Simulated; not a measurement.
Reaction (ligand exchange at the Al–C bond): `C[CH]([AlH2])[AlH][SiH3]` + `C=N` → `C=[N][AlH][SiH3]` + `C[CH2][AlH2]`

Computed with an electronic-structure code on PBE0-D4/def2-TZVP structures; ΔE is electronic, products minus reactants. CCSD(T)/CBS adds triple-zeta CCSD(T) − MP2 to the extrapolated MP2 energy (def2 sets, frozen cores). This one scheme is used for every species. DFT in def2-TZVPP. Each species was taken in one conformer, which may not be the lowest.

```csv
level,ΔE (eV)
ωB97M-V,-0.73
PBE,-0.77
```

(1) What does CCSD(T)/CBS give? (An estimate is asked.)

Largest T1 diagnostic among the species: 0.015.

Answers

(1) The program gave: -0.69 eV. The listed levels differ from it by -0.04, -0.08 eV.

In def2-TZVPP, CCSD(T) changes the Hartree–Fock value by +0.22 eV (the triples alone add +0.03 eV) and MP2 changes it by +0.20 eV. The D4 term adds +0.08 eV with B3LYP and +0.05 eV with PBE0; it sums over pairs of atoms, weighted by their polarisabilities, and B3LYP, whose exchange is more repulsive, gets the larger term.

B3LYP here is the variant with VWN-RPA as its local correlation; programs differ in this.

CCSD(T)/CBS has its own doubt, a few kJ/mol and more with outer-core shells, so smaller differences from it don't rank the levels.

Wall times of runs on species here (5 to 15 atoms): PBE0-D4/def2-TZVPP single point (4 runs), 0.8 to 7.5 s each; PBE0-D4/def2-TZVP relaxation (4 runs), 8.5 s to 3.9 min each. They ran on 2 to 4 threads of Arm Neoverse V1 or Intel Xeon 6975P-C (where recorded). Some hosts were shared, and the program was a development build.
